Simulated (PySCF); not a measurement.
FeO4, multiplicity 1. Atoms are numbered in the order given.

```xyz
5

Fe     0.0000     0.0000     0.0000
O     -0.8969     0.8969    -0.8969
O      0.8969     0.8969     0.8969
O      0.8969    -0.8969    -0.8969
O     -0.8969    -0.8969     0.8969
```

Geometry: PBE0-D3(BJ)/def2-SVP. The multiplicity is an assumed one; other spin states were not compared.

All values below come from PBE/def2-TZVP (PySCF).

Atomic charges (e):

| atom | Löwdin | Mulliken | IAO | meta-Löwdin |
|---|---|---|---|---|
| Fe1 | (withheld) | 1.17 | 1.51 | 1.48 |
| O2 | (withheld) | -0.29 | -0.38 | -0.37 |
| O3 | (withheld) | -0.29 | -0.38 | -0.37 |
| O4 | (withheld) | -0.29 | -0.38 | -0.37 |
| O5 | (withheld) | -0.29 | -0.38 | -0.37 |

Problem. Fill in the missing entries. (An estimate is asked for; the answer gives what the named calculation found.)

Solution. 
- Fe1, Löwdin: 0.23
- O2, Löwdin: -0.06
- O3, Löwdin: -0.06
- O4, Löwdin: -0.06
- O5, Löwdin: -0.06
